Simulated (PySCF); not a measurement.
The scaffold NC-X carries different groups X. Isolated molecules, 0 K electronic values unless said otherwise. One relaxed conformer stands for each flexible species; it need not be the lowest. Strings in code marks are SMILES.

The numbers are results of PBE-D3(BJ)/def2-TZVP // B3LYP-D3(BJ)/def2-TZVP in PySCF, not measurements. All candidates: neutral, multiplicity 1. 

The dipole moment comes out as 4.64 D. The HOMO–LUMO gap comes out as 5.48 eV. The LUMO is -1.88 eV.

**Question.** Which member has these values?
A) `CNC#N`
B) `N#CO[SiH3]`
C) `N#[C][GeH3]`
D) `N#CC1CC1`

**Answer.** B, `N#CO[SiH3]`. The others give `N#[C][GeH3]`: 3.81 D, 7.15 eV, -1.23 eV; `N#CC1CC1`: 4.30 D, 6.76 eV, -0.51 eV; `CNC#N`: 4.84 D, 5.58 eV, -0.57 eV
